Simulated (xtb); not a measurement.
C₂H₄NO, doublet, geometry from GFN2-xTB, atoms displaced at random by about 0.06 Å a coordinate; xtb with GFN2-xTB.

A correct input:

Input for xtb:
```
$ xtb mol.xyz --gfn 2 --chrg 0 --uhf 1 --ohess --json

# file mol.xyz
8

O      0.18040471     1.35137092     0.34943458
C     -0.13750970     0.08609076    -0.04307342
N      1.00630306    -0.99364430    -0.18830972
C     -1.38282261    -0.42437827    -0.11396344
H      0.66309559    -1.75753221    -0.43569409
H     -1.57073124    -1.41308443    -0.32195993
H     -2.14016448     0.29804043     0.10174424
H      1.85895190    -0.41158258    -0.22361343
```

It converges to -13.22702 Eh.

Edit:
```diff
-$ xtb mol.xyz --gfn 2 --chrg 0 --uhf 1 --ohess --json
+$ xtb mol.xyz --gfn 2 --chrg 0 --uhf 1 --ohess --gnf2 --json
```

### Question
What does the program do after this edit?

### Answer
An option is misspelt. The program ignores the option; the run is otherwise unchanged.

Edit:
```diff
-$ xtb mol.xyz --gfn 2 --chrg 0 --uhf 1 --ohess --json
+$ xtb mol.xyz --gfn 3 --chrg 0 --uhf 1 --ohess --json
```

### Question
Predict the outcome of the edited job.

### Answer
--gfn 3 names no method. The program accepts it and gives the same energy as the correct input, -13.22702 Eh, so here the slip does no harm.

Edit:
```diff
-$ xtb mol.xyz --gfn 2 --chrg 0 --uhf 1 --ohess --json
+$ xtb mol.xyz --gfn 2 --chrg 0 --uhf 1 --hess --json
```

### Question
Predict the outcome of the edited job.

### Answer
--hess was run on a geometry that wasn't optimised. The run ends without an error, but with the wrong result: -13.15564 Eh against -13.22702 Eh for the correct input (44.79 kcal/mol). Signs: gap 4.78 eV in place of 5.47 eV; gradient norm 0.360 Eh/bohr in place of 0.000 Eh/bohr.
